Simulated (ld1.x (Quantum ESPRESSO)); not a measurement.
## Np (Z = 93): ultrasoft pseudisation with PBE, scalar-relativistic reference atom.

* Element: neptunium
* Generator: ld1.x (Quantum ESPRESSO) 7.5
* Type: ultrasoft
* Functional: PBE
* Relativity: scalar-relativistic
* Frozen core: [Xe] 4f14 5d10 6s2
* Valence charge: 13
* Reference configuration: 5f4 6p6 6d1 7s1 7p1
* Partial waves: 7s (bound): rcut 2.60, rcutus 3.05 bohr; 7s channel at -0.05 Ry: rcut 2.60, rcutus 3.05 bohr; 6p (bound): rcut 2.50, rcutus 2.85 bohr; 7p (bound): rcut 2.50, rcutus 2.85 bohr; 6d (bound): rcut 3.50, rcutus 3.80 bohr; 6d channel at 4.1 Ry: rcut 3.50, rcutus 3.80 bohr; 5f (bound): rcut 1.10, rcutus 1.20 bohr; 5f channel at 0.3 Ry: rcut 1.10, rcutus 1.20 bohr
* Local potential: all-electron potential smoothed inside 1.45 bohr (lloc = -1)
* Core correction: none
* Augmentation charge: PSQ, radius 0.90 bohr

All-electron outer shells of the reference configuration (PBE, scalar-relativistic, ld1.x):

| shell | level (eV) | outermost node (bohr) | outermost maximum (bohr) |
| --- | --- | --- | --- |
| 5d | -106.09 | 0.42 | 0.78 |
| 6s | -51.41 | 0.76 | 1.32 |
| 6p | -25.44 | 0.87 | 1.58 |
| 5f | -5.70 | 0.43 | 1.02 |
| 7s | -5.18 | 1.71 | 3.38 |
| 6d | -3.37 | 1.05 | 2.32 |
| 7p | -1.80 | 2.16 | 4.79 |

Q: Is a potential produced?

A: No. ld1.x (Quantum ESPRESSO) 7.5 stopped with "chargeps: negative rho": the pseudo-density turned negative during the self-consistent test, most likely because a state had been found with a wrong node count and its wave set to zero before. Before that it printed "Warning: n=1, l=0 expected 0 nodes, found 1".

Timing: the run behind this lasted 1.2 s of wall time on one thread (processor not recorded).
